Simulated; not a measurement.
Consider the formal exchange of groups at a B–C bond: `BC(=O)OC` + `OB[SiH3]` → `BB[SiH3]` + `COC(=O)O`.

Program: an electronic-structure code. Geometries: PBE0-D4/def2-TZVP. ΔE: electronic, gas phase. CCSD(T)/CBS adds triple-zeta CCSD(T) − MP2 to the extrapolated MP2 energy (def2 sets, frozen cores). DFT in def2-TZVPP. HSE06 is defined as in plane-wave codes. Each species was taken in one conformer, which may not be the lowest.

```json
{"level": "CAM-B3LYP-D4", "ΔE (kJ/mol)": "128.2"}
{"level": "PBE", "ΔE (kJ/mol)": "121.7"}
{"level": "HSE06", "ΔE (kJ/mol)": "114.9"}
{"level": "CCSD(T)/def2-TZVPP", "ΔE (kJ/mol)": "132.1"}
```

**Question.** What does CCSD(T)/CBS give? (An estimate is asked.)

**Answer.** The program gave: +133.4 kJ/mol. The listed levels differ from it by -5.2, -11.7, -18.5, -1.3 kJ/mol.

Largest T1 diagnostic among the species: 0.018.

From r2SCAN to r2SCAN0 (25 % exact exchange), in def2-TZVPP and without D4, ΔE moves by −3.2 kJ/mol. Leaving LDA and LC-ωPBE aside and taking each functional with its dispersion term where it has one, the values, not all of them listed here, spread over 26.6 kJ/mol, from B97M-V to BLYP-D4. LDA lies −6.9 kJ/mol from PBE without D4.

CCSD(T)/CBS has its own doubt, a few kJ/mol and more with outer-core shells, so smaller differences from it don't rank the levels.

Wall times of runs on species here (8 to 10 atoms): BLYP-D4/def2-TZVPP single point (4 runs), 0.95 to 1.9 s each; PBE0-D4/def2-TZVP vibrational analysis (4 runs), 47 s to 2.3 min each. They ran on 2 to 4 threads of various AMD EPYC, Arm Neoverse and Intel Xeon processors. The hosts were shared, so the times are rough. The program was a development build.
